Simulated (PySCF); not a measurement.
# Correlation energy of Co²⁺ (cobalt, charge +2)

[Ar] 3d6 4s1, high-spin 6D determinant (an excited configuration). All numbers are calculated (PySCF 2.14, the spin-free X2C one-electron Hamiltonian (Gaussian nucleus), in aug-cc-pVDZ-DK (7s6p4d2f, 59 functions)). Frozen: [Ar]; 7 electrons correlated.

| level | correlation energy (mhartree) |
| --- | --- |
| CCSD | -114.64 |
| (T) | -1.37 |
| CCSD(T) | -116.01 |

Diagnostics: T1 = 0.0065, D1 = 0.0132, largest double amplitude 0.028.

Cost of the coupled-cluster step: roughly 5 core-seconds, for 7 correlated electrons.

Iterations:

```
CC2 = 0
CCSD nocc = (np.int64(6), np.int64(1)), nmo = (50, 50)
frozen orbitals [[0, 1, 2, 3, 4, 5, 6, 7, 8], [0, 1, 2, 3, 4, 5, 6, 7, 8]]
max_cycle = 100
direct = 0
conv_tol = 1e-08
conv_tol_normt = 1e-06
diis_space = 8
diis_start_cycle = 0
Init t2, MP2 energy = -0.109605632919134
Init E_corr(UCCSD) = -0.109605632923423
cycle = 1  E_corr(UCCSD) = -0.11311054353556  dE = -0.00350491061  norm(t1,t2) = 0.0234679
cycle = 2  E_corr(UCCSD) = -0.114242990588916  dE = -0.00113244705  norm(t1,t2) = 0.00682423
cycle = 3  E_corr(UCCSD) = -0.114578654492369  dE = -0.000335663903  norm(t1,t2) = 0.00311216
cycle = 4  E_corr(UCCSD) = -0.114641668751939  dE = -6.30142596e-05  norm(t1,t2) = 0.000938445
cycle = 5  E_corr(UCCSD) = -0.114639776534447  dE = 1.89221749e-06  norm(t1,t2) = 0.000439319
cycle = 6  E_corr(UCCSD) = -0.114642145040836  dE = -2.36850639e-06  norm(t1,t2) = 8.81669e-05
cycle = 7  E_corr(UCCSD) = -0.114641988214051  dE = 1.56826786e-07  norm(t1,t2) = 2.44638e-05
cycle = 8  E_corr(UCCSD) = -0.114641599322329  dE = 3.88891722e-07  norm(t1,t2) = 8.40636e-06
cycle = 9  E_corr(UCCSD) = -0.114641635417279  dE = -3.60949506e-08  norm(t1,t2) = 2.65073e-06
cycle = 10  E_corr(UCCSD) = -0.114641647554699  dE = -1.21374201e-08  norm(t1,t2) = 6.25458e-07
cycle = 11  E_corr(UCCSD) = -0.114641644764632  dE = 2.79006782e-09  norm(t1,t2) = 1.85699e-07
UCCSD converged
E(UCCSD) = -1390.998114739836  E_corr = -0.1146416447646316
UCCSD(T) correction = -0.00136817916263435
```
